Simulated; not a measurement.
Basis sets compared for Ag(CO)(CN) (AgC₂NO). Charge 0, multiplicity 1. Geometry PBE0-D4/def2-SVP. The program on 2 threads of AMD EPYC 9R45 on a shared host; times are rough, and most runs start from earlier orbitals.

Cartesian coordinates in Å:
```
Ag -0.003 0.003 0.002
C -0.875 0.124 1.838
O -1.356 0.188 2.852
C 0.867 -0.121 -1.822
N 1.367 -0.194 -2.870
```

In the def2 sets Ag takes a core potential, while STO-3G treats all electrons; there is no spin–orbit coupling.

STO-3G and 6-31G are all-electron sets without relativity, so their totals don't compare with the def2 sets.

Binding counts from free atoms (Ag doublet, C triplet, O triplet, N quartet) in the same basis, without a counterpoise term.

```tsv
level	functions	energy (Eh)	HOMO (eV)	LUMO (eV)	binding per atom (eV)	wall time
HF/STO-3G	47	-5348.9557	-6.23	3.85	–	0.25 s
HF/def2-TZVP	164	-351.2510	-11.15	0.46	2.89	0.6 s
PBE-D4/def2-SVP	87	-352.7667	-6.86	-3.93	5.10	0.5 s
PBE-D4/def2-TZVP	164	-353.0470	-7.06	-4.01	5.06	0.85 s
r2SCAN-D4/def2-TZVP (with forces)	164	-353.2001	-7.32	-3.85	4.78	1.8 s
PBE0-D4/def2-SVP	87	-352.7353	-8.27	-2.99	4.79	0.75 s
PBE0-D4/def2-TZVP	164	-353.0137	-8.40	-3.03	4.76	1.1 s
```

Question: Estimate the rows for PBE-D4/def2-TZVPD, r2SCAN-D4/def2-TZVPD, PBE0-D4/def2-TZVPD.

Answer: 
```csv
level,functions,energy (Eh),HOMO (eV),LUMO (eV),binding per atom (eV),wall time
PBE-D4/def2-TZVPD,191,-353.0480,-7.09,-4.03,5.06,1.2 s
r2SCAN-D4/def2-TZVPD,191,-353.2008,-7.34,-3.87,4.78,1.8 s
PBE0-D4/def2-TZVPD,191,-353.0145,-8.42,-3.05,4.76,1.4 s
```
